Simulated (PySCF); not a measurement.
Isomers of C4H10P2S, mass 151.998 u with the commonest isotopes. Level of theory: CAM-B3LYP/def2-SVPD in PySCF (dipole) on a GFN2-xTB geometry, gas phase. One conformer each, none proved a minimum here; rigid rotors.

Question: Order these by out-of-plane moment Σ m c² = (Ia + Ib − Ic)/2, smallest first.
A. `[CH3:1]/[CH:2]=[CH:3]\[P@H:4](=[S:5])[CH2:6][PH2:7]` with C2–C3–P4–S5 -68°, C3–P4–C6–P7 78°, P4–C6–P7–H 52° and -40°
B. `[CH2:1]=[CH:2][CH2:3][P@@:4]([CH3:5])([PH2:6])=[S:7]` with C1–C2–C3–P4 104°, C2–C3–P4–C5 -66°, C3–P4–P6–H 73° and 165°
C. `[PH2:1][P:2]1[CH2:3][CH2:4][S:5][CH2:6][CH2:7]1` with H–P1–P2–C3 176° and 84°, P1–P2–C3–C4 163°, P2–C3–C4–S5 -72°, C3–C4–S5–C6 63°, C4–S5–C6–C7 -62°
D. `[CH3:1][C@@H:2]1[C@@H:3]([CH3:4])[P:5]1([PH2:6])=[S:7]` with C3–P5–P6–H -157° and 111°

Answer: C (41.69 u·Å²), A (48.64 u·Å²), D (77.12 u·Å²), B (82.52 u·Å²).

Question: Order these by radius of gyration √(Σ m r²/M), largest first.
A. `[CH2:1]=[CH:2][CH2:3][P@@:4]([CH3:5])([PH2:6])=[S:7]` with C1–C2–C3–P4 104°, C2–C3–P4–C5 -66°, C3–P4–P6–H 73° and 165°
B. `[PH2:1][P:2]1[CH2:3][CH2:4][S:5][CH2:6][CH2:7]1` with H–P1–P2–C3 176° and 84°, P1–P2–C3–C4 163°, P2–C3–C4–S5 -72°, C3–C4–S5–C6 63°, C4–S5–C6–C7 -62°
C. `[CH3:1][C@@H:2]1[C@@H:3]([CH3:4])[P:5]1([PH2:6])=[S:7]` with C3–P5–P6–H -157° and 111°
D. `[CH3:1]/[CH:2]=[CH:3]\[P@H:4](=[S:5])[CH2:6][PH2:7]` with C2–C3–P4–S5 -68°, C3–P4–C6–P7 78°, P4–C6–P7–H 52° and -40°

Answer: D (2.214 Å), B (2.114 Å), A (2.086 Å), C (2.046 Å).

Question: Order these by rotational constant C, largest first.
A. `[CH3:1]/[CH:2]=[CH:3]\[P@H:4](=[S:5])[CH2:6][PH2:7]` with C2–C3–P4–S5 -68°, C3–P4–C6–P7 78°, P4–C6–P7–H 52° and -40°
B. `[PH2:1][P:2]1[CH2:3][CH2:4][S:5][CH2:6][CH2:7]1` with H–P1–P2–C3 176° and 84°, P1–P2–C3–C4 163°, P2–C3–C4–S5 -72°, C3–C4–S5–C6 63°, C4–S5–C6–C7 -62°
C. `[CH3:1][C@@H:2]1[C@@H:3]([CH3:4])[P:5]1([PH2:6])=[S:7]` with C3–P5–P6–H -157° and 111°
D. `[CH2:1]=[CH:2][CH2:3][P@@:4]([CH3:5])([PH2:6])=[S:7]` with C1–C2–C3–P4 104°, C2–C3–P4–C5 -66°, C3–P4–P6–H 73° and 165°

Answer: C (903.6 MHz), D (872.8 MHz), B (792.7 MHz), A (725.8 MHz).

| SMILES | point group | Ia (u·Å²) | Ib (u·Å²) | Ic (u·Å²) | κ | μa (D) | μb (D) | μc (D) |
| --- | --- | --- | --- | --- | --- | --- | --- | --- |
| C=CC[P@@](C)(P)=S | C1 | 268.39 | 475.65 | 579.00 | -0.62 | 3.95 | 1.00 | 1.01 |
| PP1CCSCC1 | – | 165.04 | 555.84 | 637.51 | -0.90 | 0.79 | 0.01 | 0.66 |
| C[C@@H]1[C@@H](C)P1(P)=S | C1 | 355.05 | 358.47 | 559.27 | 0.95 | 3.91 | 1.24 | 0.83 |
| C/C=C\[P@H](=S)CP | C1 | 226.28 | 567.28 | 696.27 | -0.78 | 1.48 | 3.69 | 1.42 |

Cost: 4 timed runs behind this (TDDFT CAM-B3LYP/def2-SVPD; inputs of 17 atoms) took 49 s to 3.1 min of wall time each, on one thread of Arm Neoverse N1 or Arm Neoverse V2 (where recorded). Some hosts were shared with other jobs.
